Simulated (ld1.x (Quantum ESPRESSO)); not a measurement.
Pseudopotential generation for B: TM, LDA (PZ), scalar-relativistic.

B, norm-conserving Troullier–Martins (Kleinman–Bylander form), made with ld1.x (Quantum ESPRESSO) 7.5 (LDA (PZ), scalar-relativistic). Core [He], reference 2s1.75 2p1.25. Waves: 2p (bound): rc 3.60 bohr; 3d channel at 0.3 Ry: rc 3.00 bohr; 2s (bound): rc 1.70 bohr. Local part: the s channel. Core correction: Bessel-smoothed model core, default radius (core density twice the valence density).

All-electron outer shells of the reference configuration (LDA (PZ), scalar-relativistic, ld1.x):

```csv
shell,level (eV),outermost node (bohr),outermost maximum (bohr)
1s,-178.93,–,0.21
2s,-9.51,0.46,1.52
2p,-3.84,–,1.55
```

Problem. Estimate the cutoffs (Ry, on a coarse ladder) from which the occupation-weighted sum of valence levels, in a spherical-Bessel basis at the reference potential, stays within 10 and 1 mRy of its value at 400 Ry.

Solution. 15 Ry and 40 Ry.

Problem. What does a ghost test show?

Solution. No extra level below or beside the all-electron valence levels (p, d, s, f tested).

Problem. Which valence shell sets the plane-wave cutoff?

Solution. 2s: its level needs 25 Ry to come within 1 mRy, against 12 Ry for 2p.

Problem. Tests: 2s2 2p1; 2s2 2p0; 2s1 2p0; 2s2 2p1.3; 2s2 2p0.5; 2s1 2p2; 2s0 2p3. Which has the largest error in its energy relative to the reference configuration, and how large is it?

Solution. 2s1 2p0, with +592 meV (all-electron minus pseudo) on +32.21 eV.

Timing: the run behind this took 0.73 s (wall time) on one thread (processor not recorded).
